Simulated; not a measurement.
Values are calculated unless marked as measured or tabulated.
Pt2+, 76 electrons, occupied as [Xe] 4f14 5d8. Level of theory: Dirac Kohn-Sham, AM05, spin-unpolarised, spherical densities, finite nucleus; open shells fill j = l - 1/2 first; Fermi nuclear charge, rms radius 5.427 fm (a radial shooting solver on a logarithmic mesh with Libxc functionals).

Normalised radial functions P(r) = r R(r) (large component), r in bohr:

```
   r/bohr * 5s1/2, o 5p1/2 (the largest magnitude, 1.22, reaches the edge; | marks zero, & curves that meet)
 0.002016                             o  *
 0.002689                             |o *
 0.003586                             |o  *
 0.004783                             |o  *
 0.006379                             | o  *
 0.008508                             | o  *
  0.01126                             |  o*
  0.01501                             | * o
  0.02003                             *    o
  0.02671                          *  |     o
  0.03562                       *     |      o
  0.04751                      *      |    o
  0.06287                        *    |o
  0.08385                         o   |*
   0.1118                    o        |       *
   0.1492                     o       |         *
   0.1989                            o| *
   0.2653                   *         |         o
   0.3539              *              |            o
   0.4683                          *  |  o
   0.6245               o             |                *
    0.833    o                        |                          *
    1.111      o                      |                     *
    1.482               o             |          *
    1.976                        o    |   *
    2.615                            o|*
    3.488                             &
    4.652                             &
```

5s1/2: eigenvalue -122.31 eV, 4 radial nodes at r = 0.0202, 0.0812, 0.210, 0.490 bohr, <r> = 0.952 bohr, 90 % of the charge inside 1.36 bohr. 5p1/2: eigenvalue -87.685 eV, 3 radial nodes at r = 0.0681, 0.202, 0.498 bohr, <r> = 1.03 bohr, 90 % of the charge inside 1.50 bohr.

The run behind this took 0.18 s on one thread (processor not recorded).
